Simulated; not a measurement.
Process, species as SMILES: C[Si](O)(O)O [trihydroxy(methyl)silane] → [CH2][Si](O)(O)O + H atom (the C-H bond at the site shown breaks; other sites are not compared here)
Structures are relaxed separately at B3LYP-D3(BJ)/def2-TZVP, one conformer each, not searched for the lowest. Frequencies are from the program.

Property: bond dissociation energy (0 K, with B3LYP-D3(BJ) harmonic zero-point energies), in eV. Correlated levels leave the core frozen unless marked. Open shells are spin-unrestricted. No spin-orbit coupling. No relativistic terms. CBS(X,Y): correlation extrapolated as X^-3; Hartree-Fock from the larger set. The bracket is a focal-point correction in the basis named.

```json
[
 {"level": "SVWN5/def2-TZVPD", "program": "unnamed code", "bond dissociation energy (eV)": "?"},
 {"level": "PBE0/def2-QZVPP", "program": "unnamed code", "bond dissociation energy (eV)": "?"},
 {"level": "BHLYP-D4/def2-TZVPD", "program": "unnamed code + dftd4", "bond dissociation energy (eV)": "4.20"},
 {"level": "SCS-MP2/cc-pV(D+d)Z", "program": "unnamed code", "bond dissociation energy (eV)": "4.15"},
 {"level": "RI-MP2/CBS(cc-pV(T+d)Z,cc-pV(Q+d)Z)+[CCSD(T)-MP2]/cc-pV(T+d)Z", "program": "unnamed code", "bond dissociation energy (eV)": "4.38"}
]
```

### Question
Fill in the missing entries.

### Answer

- SVWN5/def2-TZVPD, bond dissociation energy (eV): 4.78
- PBE0/def2-QZVPP, bond dissociation energy (eV): 4.21
